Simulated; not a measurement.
The numbers below are computed, except where a source is named.
Ionisation ladder of palladium, from Pd I to Pd V. Each ion is in the ground configuration listed by NIST, and IE = E(next ion) - E(this ion). Code: a radial shooting solver on a logarithmic mesh with Libxc functionals. Model: scalar-relativistic Kohn-Sham, PBE, spin-unpolarised, spherical densities, point nucleus.

species  configuration  E (hartree)  IE, Delta-SCF (eV)  -e(HOMO) (eV)  HOMO  <r> HOMO (bohr)  IE, NIST (eV)       kind  error (eV)
Pd I         [Kr] 4d10  -5045.89144               9.115          4.048    4d             1.59          8.337       exp.      +0.778
Pd II         [Kr] 4d9  -5045.55646              20.818         14.614    4d             1.46           19.4  semi-emp.      +1.388
Pd III        [Kr] 4d8  -5044.79139              34.360         27.326    4d             1.37         32.930  semi-emp.      +1.430
Pd IV         [Kr] 4d7  -5043.52870              49.346         41.639    4d             1.31             46     theory      +3.346
Pd V          [Kr] 4d6  -5041.71528              65.547         57.265    4d             1.25             61     theory      +4.547

Reference values: NIST Atomic Spectra Database (exp. = measured, semi-emp. = semi-empirical, theory = theoretical value adopted there). Errors are taken from the NIST values before rounding. The ionisation energy per charge of the ion left behind rises most, in proportion, at Pd II ([Kr] 4d9), from 9.115 to 10.409 eV. Against the entries that are not theoretical the mean signed error is +6.9 % and the largest +9.3 %. Spin polarisation and multiplet splitting are left out, so open shells lie too high by an amount that depends on their filling.

Beside tabulated values, note that spin-unpolarised runs miss the spin-polarisation part of the exchange energy of open shells.

Timing: 6 timed runs behind this took 0.09 to 2.9 s of wall time each (median 0.1 s), on one thread (processor not recorded).
